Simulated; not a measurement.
`C=N[SiH](O)[SiH3]` + `[BH2][GeH2][Br]` → `[BH2][GeH2][SiH3]` + `C=N[SiH](O)Br`  (redistribution)

Gas-phase electronic energies from the program, PBE0-D4/def2-TZVP geometries. CCSD(T)/CBS adds triple-zeta CCSD(T) − MP2 to the extrapolated MP2 energy (def2 sets, frozen cores). Functionals use def2-TZVPP. For Br, Ge outer-core shells are correlated without core-valence functions, which leaves a few kJ/mol of doubt a bond. Scalar relativity is left out up to krypton. One conformer a species, not always the lowest.

```tsv
level	ΔE (kJ/mol)
PBE0-D4	-51.0
SCS-MP2/def2-QZVPP	-54.8
```

**Question.** What does CCSD(T)/CBS give? (An estimate is asked.)

**Answer.** The program gave: -57.7 kJ/mol. The listed levels differ from it by 6.7, 2.9 kJ/mol.

Largest T1 diagnostic among the species: 0.013.

In def2-TZVPP, CCSD(T) changes the Hartree–Fock value by −12.8 kJ/mol (the triples alone add −1.6 kJ/mol) and MP2 changes it by −18.7 kJ/mol.

CCSD(T)/CBS has its own doubt, a few kJ/mol and more with outer-core shells, so smaller differences from it don't rank the levels.

Wall-clock times of runs on species here (7 to 12 atoms): PBE0-D4/def2-TZVPP single point (4 runs), 2.9 to 4.5 s each; PBE0-D4/def2-TZVP vibrational analysis (3 runs), 2.1 to 3 min each. They ran on 2 to 4 threads of various Arm Neoverse and Intel Xeon processors. The hosts were shared, and the program was a development build.
